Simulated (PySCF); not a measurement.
The numbers below are computed, except where a source is named.
Si2AsH6

The system: Si2AsH6, a small molecule; neutral, doublet. The structure, one conformer, was relaxed in the gas phase by PBE0-D3(BJ)/def2-SVP. No frequency run checks that it is a minimum.

SMILES: [SiH3][As][SiH3]

```xyz
9

Si   -1.117   -1.019   -0.751
As   -0.790   -0.280    1.472
Si    1.088    1.017    0.851
H     0.052   -1.839   -1.200
H    -2.353   -1.853   -0.821
H    -1.262    0.146   -1.681
H     1.753    1.549    2.078
H     0.652    2.167   -0.002
H     2.077    0.202    0.077
```
Atom numbers follow the order of the file, from 1.

EPR values by unrestricted B3LYP, IGLO-III on Si, def2-TZVP-core on As, pcH-1 on H (-core: s and p functions uncontracted, three tight s functions added).

Question: Predict g and the largest hyperfine couplings. Where does the spin sit?

Answer: g = 2.0025, 2.0678, 2.1109. The spin sits on As2 (97 %, bonded to 2 Si) by Mulliken populations.
```json
{"atom": "As2", "isotope": "75As", "isotropic (MHz)": "-18.1", "dipolar, principal values (MHz)": "-261.3, -253.4, 514.6"}
{"atom": "H8", "isotope": "1H", "isotropic (MHz)": "47.5", "dipolar, principal values (MHz)": "-2.1, -1.1, 3.3"}
{"atom": "H4", "isotope": "1H", "isotropic (MHz)": "43.8", "dipolar, principal values (MHz)": "-2.1, -1.2, 3.3"}
{"atom": "H6", "isotope": "1H", "isotropic (MHz)": "38.8", "dipolar, principal values (MHz)": "-2.0, -1.2, 3.2"}
{"atom": "H9", "isotope": "1H", "isotropic (MHz)": "33.8", "dipolar, principal values (MHz)": "-1.9, -1.3, 3.2"}
{"atom": "Si1", "isotope": "29Si", "isotropic (MHz)": "28.4", "dipolar, principal values (MHz)": "-1.6, -0.4, 2.0"}
```

Question: How do the isotropic couplings move with BHandHLYP?

Answer: As2 -18.1 to 40.7 MHz, H8 47.5 to 43.2 MHz, H4 43.8 to 39.8 MHz, H6 38.8 to 35.2 MHz.

Hyperfine couplings lack scalar relativity, which matters from Cu on.

Run times: of two timed runs behind this (inputs of 9 atoms), the shorter needed 76 s of wall time and the longer 82 s, on one thread of Arm Neoverse V2. The hosts were shared, so the times are rough.
